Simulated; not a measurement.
Values are calculated unless marked as measured or tabulated.
Charge is removed step by step from the 5f down level of the fermium ion Fm2+, starting from [Rn] 5f(up 7, down 5). Level of theory: scalar-relativistic Kohn-Sham, PBE, spin-polarised, spherical densities, point nucleus (a radial shooting solver on a logarithmic mesh with Libxc functionals).

[
 {"removed (e)": "0", "E - E(0) (eV)": "0.000", "eigenvalue (eV)": "-19.080", "E minus straight line (eV)": "0.000"},
 {"removed (e)": "0.25", "E - E(0) (eV)": "5.221", "eigenvalue (eV)": "-22.612", "E minus straight line (eV)": "-1.373"},
 {"removed (e)": "0.5", "E - E(0) (eV)": "11.339", "eigenvalue (eV)": "-26.258", "E minus straight line (eV)": "-1.849"},
 {"removed (e)": "0.75", "E - E(0) (eV)": "18.382", "eigenvalue (eV)": "-30.008", "E minus straight line (eV)": "-1.399"},
 {"removed (e)": "1", "E - E(0) (eV)": "26.375", "eigenvalue (eV)": "-33.855", "E minus straight line (eV)": "0.000"}
]

Removing the whole electron costs 26.375 eV by Delta-SCF, against 19.080 eV from minus the eigenvalue at the starting occupation. Slater's transition state (half an electron removed) gives 26.258 eV. Integrating minus the eigenvalue over the occupation (Janak's theorem) gives 26.327 eV. In this scalar-relativistic scheme the density is built from large components alone, so the theorem holds only approximately. The mean slope of the eigenvalue, de/dn, is 14.8 eV per electron. Ionisation energy of Fm2+ in the NIST Atomic Spectra Database: 23.2 eV (semi-empirical).

Beside tabulated values, note that scalar-relativistic runs lack spin-orbit coupling.

Run times: 5 timed runs behind this took 0.3 to 0.31 s of wall time each (median 0.31 s), on one thread (processor not recorded).
